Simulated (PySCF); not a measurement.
Molecule: SMILES FC(F)(F)C[C@@H]1CN1, C$_{4}$H$_{6}$F$_{3}$N.

Cartesian coordinates in Å; atom numbers follow the order of the lines, from 1:
```xyz
14

F    -2.876   -0.343   -0.937
C    -1.890   -0.217   -0.034
F    -1.814   -1.384    0.615
F    -2.315    0.690    0.864
C    -0.581    0.194   -0.679
C     0.526    0.265    0.353
C     1.940    0.301   -0.082
N     1.358   -0.907    0.452
H    -0.740    1.165   -1.154
H    -0.326   -0.549   -1.435
H     0.254    0.809    1.255
H     2.651    0.869    0.507
H     2.163    0.262   -1.139
H     1.649   -1.154    1.391
```

Frames of a GFN2-xTB Langevin trajectory at 300 K; GIAO PBE0/pcSseg-1 shieldings in PySCF 2.14, gas phase, non-relativistic; equivalent atoms averaged within each frame.

References, each an isolated molecule treated in the same way: 19F (σ = 170.95 ppm) vs CFCl3; 13C (σ = 186.93 ppm), 1H (σ = 31.72 ppm) vs TMS; NH3 for 15N (σ = 267.73 ppm). The references are static minima.

**Question.** How do the shifts (ppm) fluctuate along the trajectory?

**Answer.** 
```tsv
time (fs)	F1/F3/F4	C2	C5	C7	C6	N8	H9	H10	H11	H12
250	-67.7	141.0	45.2	31.4	24.4	36.7	3.62	3.01	2.12	1.82
425	-85.5	134.6	53.3	22.2	26.3	51.8	2.45	3.09	2.52	2.29
625	-91.0	132.0	52.0	31.9	31.0	40.6	3.03	2.28	3.16	2.52
800	-86.2	133.8	39.9	30.1	17.5	37.7	1.82	2.39	0.84	2.75
1000	-79.9	131.9	45.5	27.0	26.6	34.7	3.34	1.31	1.54	3.10
mean of frames	-82.0	134.7	47.2	28.5	25.1	40.3	2.85	2.42	2.04	2.50
standard deviation	8.9	3.7	5.5	4.0	4.9	6.8	0.72	0.71	0.89	0.48
```

5 frames give an uncertainty of the mean of about the standard deviation over 2.2 at best, since frames this close in time may not be independent; classical motion lacks zero-point vibration, and the reference would need the same averaging.

Time and hardware: 5 timed runs behind this (PBE0/pcSseg-1 NMR shielding; inputs of 14 atoms) took 23 to 26 s of wall time each (median 24 s), on one thread (processor not recorded).
